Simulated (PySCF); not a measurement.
r2SCAN on At (astatine, neutral), [Xe] 4f14 5d10 6s2 6p4 6d1, one real determinant (an excited configuration). Calculation: PySCF 2.14, in aug-cc-pwCVDZ-PP with ECP60MDF (6s5p4d1f, 48 functions); a scalar-relativistic core potential.

```
cycle= 1 E= -262.259562022405  delta_E= -0.00672  |g|= 0.0177  |ddm|= 0.602
cycle= 2 E= -262.259625342537  delta_E= -6.33e-05  |g|= 0.0154  |ddm|= 0.0842
cycle= 3 E= -262.259690196219  delta_E= -6.49e-05  |g|= 0.000574  |ddm|= 0.0336
cycle= 4 E= -262.259690418808  delta_E= -2.23e-07  |g|= 0.000129  |ddm|= 0.00267
cycle= 5 E= -262.259690430397  delta_E= -1.16e-08  |g|= 1.3e-05  |ddm|= 0.000538
cycle= 6 E= -262.259690430825  delta_E= -4.29e-10  |g|= 3.37e-06  |ddm|= 7.15e-05
converged SCF energy = -262.259690430825  <S^2> = 3.753367  2S+1 = 4.0016831
```

Highest occupied orbital energy: 1.215 eV; ⟨L²⟩ = 8.01; populations by l: s 4.00, p 10.00, d 11.00, f 0.00.

Task: Can this result be used?

Result: Not for this state. Self-consistency was reached. ⟨L²⟩ = 8.01 against 12 for a pure F term, so this real determinant mixes terms. Energies and moments cover only the electrons outside the core potential. Spin-orbit coupling is strong in this species (close to jj coupling), so the high-spin LS determinant is a model state, not a physical level. The outer electron is Rydberg-like, and this basis confines it to a smaller radius and binds it less than a complete one would. At r2SCAN the highest occupied level has a positive energy, so only the finite basis holds that electron; for this excited configuration the basis is too tight for the outer shell.
